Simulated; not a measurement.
Reactions of Cl$_{2}$FHSi (`F[SiH](Cl)Cl`).

Calculated with an electronic-structure code (gas phase, PBE0-D4/def2-TZVP geometries, no zero-point term in ΔE). CBS: MP2 limit from def2 TZ/QZ plus the TZ coupled-cluster correction, frozen cores. This one scheme is used for every species. Functionals use def2-TZVPP. B3LYP here is the variant with VWN-RPA as its local correlation; programs differ in this. For Ge outer-core shells are correlated without core-valence functions, which leaves a few kJ/mol of doubt a bond. Scalar relativity is left out up to krypton. One conformer a species, not always the lowest.

```tsv
reaction	CCSD(T)/CBS(def2) (kJ/mol)
`F[SiH](Cl)Cl` + `C[SiH2][SiH2][SiH2]F` → `C[SiH2][SiH](F)Cl` + `F[SiH2][SiH2]Cl`	26
`F[SiH](Cl)Cl` + `N=C=O` → `O=C=N[SiH](F)Cl` + HCl	?
`F[SiH](Cl)Cl` + `O[SiH3]` → `F[SiH](Cl)O[SiH3]` + HCl	?
`F[SiH](Cl)Cl` + H₂ → `Cl[SiH2]Cl` + H–F	123
`F[SiH](Cl)Cl` + `[OH][GeH3]` → `F[SiH](Cl)[O][GeH3]` + HCl	-42
`F[SiH](Cl)Cl` + H₂O → `O[SiH](Cl)Cl` + H–F	33
`F[SiH](Cl)Cl` + `O[SiH2]O` → `O[SiH2]O[SiH](Cl)Cl` + H–F	12
`F[SiH](Cl)Cl` + `S[SiH2]Cl` → `F[SiH](Cl)S[SiH2]Cl` + HCl	35
`F[SiH](Cl)Cl` + CH₃OH → `CO[SiH](Cl)Cl` + H–F	24
`F[SiH](Cl)Cl` + NH₃ → `N[SiH](F)Cl` + HCl	?
```

Problem. Fill in the missing values. (Estimate.)

Solution. Computed: `F[SiH](Cl)Cl` + `N=C=O` → `O=C=N[SiH](F)Cl` + HCl: -2.5 kJ/mol; `F[SiH](Cl)Cl` + `O[SiH3]` → `F[SiH](Cl)O[SiH3]` + HCl: -37.5 kJ/mol; `F[SiH](Cl)Cl` + NH₃ → `N[SiH](F)Cl` + HCl: +27.5 kJ/mol.

Largest T1 diagnostic: 0.018, for `N=C=O`.

Wall times of runs on species here (2 to 14 atoms): PBE0-D4/def2-TZVPP single point (24 runs), 0.05 to 8.5 s each on 2 to 4 threads, plus one NVIDIA H100 GPU for 3 of the runs; PBE0-D4/def2-TZVP vibrational analysis (18 runs), 0.15 s to 2.3 min each on 2 to 4 threads. They ran on various AMD EPYC, Arm Neoverse and Intel Xeon processors (where recorded). Some hosts and some GPUs were shared, so the times are rough. The program was a development build.
